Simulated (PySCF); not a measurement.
What settings do to a single point of Ra(NO3)2

The sound run of Ra(NO3)2 (singlet) uses PySCF 2.14.0, RKS PBE0, Ra CRENBL with ECP78, O def2-SVP, N def2-SVP; non-relativistic Hamiltonian with scalar-relativistic core potentials where named; density fitting; no spin-orbit coupling, grid (50, 194), threshold 1e-8 Eh and 55 cycles, at the relaxed geometry:

```xyz
9

Ra    0.0000    0.0000    0.0000
O     0.7631    0.7631    2.4674
O    -0.7631   -0.7631    2.4674
N     0.0000    0.0000    3.1366
O     0.0000    0.0000    4.3329
O     0.7631   -0.7631   -2.4674
O    -0.7631    0.7631   -2.4674
N     0.0000    0.0000   -3.1366
O     0.0000    0.0000   -4.3329
```

There Ra1 has a Mulliken charge of 1.32 e and the dipole about the centre of mass is 0.00 D. Each run below changes one thing and starts from free metal ions and neutral atoms unless it says otherwise; with 55 cycles, smearing, a level shift and second-order steps follow where DIIS fails, and their cycles count. Energy shifts count from the sound run.

| change | outcome | cycles | energy shift (eV) | largest force component (eV/Å) | charge on Ra1 (e) | dipole about the centre of mass (D) |
| --- | --- | --- | --- | --- | --- | --- |
| threshold 0.0001 | converged | 7 | 0.0000 | 0.02 | 1.32 | 0.00 |
| cycle limit 8 | not converged | 8 | – | – | – | – |
| start from a density of up to 30 smeared cycles (not counted) | converged | 7 | 0.0000 | 0.00 | 1.32 | 0.00 |

(1) How does the run with this change end: grid (15, 26)?

Unsound on purpose, so not properties of the compound: grid (15, 26).

Forces carry noise of the integration grid, about 0.01 to 0.03 eV/Å.

Answers

(1) outcome converged, cycles 10, energy shift (eV) 5.78, largest force component (eV/Å) 3.22, charge on Ra1 (e) 1.25, dipole about the centre of mass (D) 0.00.

Time and hardware: 6 timed runs behind this (inputs of 9 atoms; 1 unconverged or failed) lasted 1.9 to 21 s of wall time each (median 4.7 s), on 4 threads of Arm Neoverse V2. The hosts were shared, so the times are rough.
